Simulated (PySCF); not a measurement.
PySCF 2.14 output of an unrestricted MN15 calculation on a single atom or ion in ANO-RCC-VTZP (9s8p6d4f2g1h, 120 functions), with the spin-free X2C one-electron Hamiltonian (Gaussian nucleus):

```
SCF conv_tol = 1e-09
number electrons alpha = 50  beta = 43
    H. S. Yu, X. He, S. L. Li, and D. G. Truhlar.,  Chem. Sci. 7, 5032-5051 (2016)
    H. S. Yu, X. He, S. L. Li, and D. G. Truhlar.,  Chem. Sci. 7, 5032-5051 (2016)
cycle= 1 E= -30418.2014671992  delta_E= -0.0531  |g|= 0.22  |ddm|= 0.146
cycle= 2 E= -30418.2008589023  delta_E= 0.000608  |g|= 0.189  |ddm|= 0.0679
cycle= 3 E= -30418.2047816142  delta_E= -0.00392  |g|= 0.0382  |ddm|= 0.0545
cycle= 4 E= -30418.2050114505  delta_E= -0.00023  |g|= 0.000964  |ddm|= 0.0111
cycle= 5 E= -30418.2050120831  delta_E= -6.33e-07  |g|= 0.000306  |ddm|= 0.0011
cycle= 6 E= -30418.2050121044  delta_E= -2.12e-08  |g|= 1.85e-05  |ddm|= 0.000132
cycle= 7 E= -30418.2050121045  delta_E= -1.2e-10  |g|= 4.77e-07  |ddm|= 9.8e-06
converged SCF energy = -30418.2050121045  <S^2> = 15.752234  2S+1 = 8.0005584
```

The run itself started from symmetry-adapted Hartree-Fock orbitals and held the occupation by maximum overlap, on a logarithmic radial grid, so the iterations belong to that start.

Problem. Which element, charge and spin multiplicity is this?

Solution. Am²⁺ (americium, charge +2), multiplicity 8; the state was [Rn] 5f7, high-spin 8S determinant.

Spin-orbit coupling, which splits the p, d and f shells strongly at this Z, is absent.
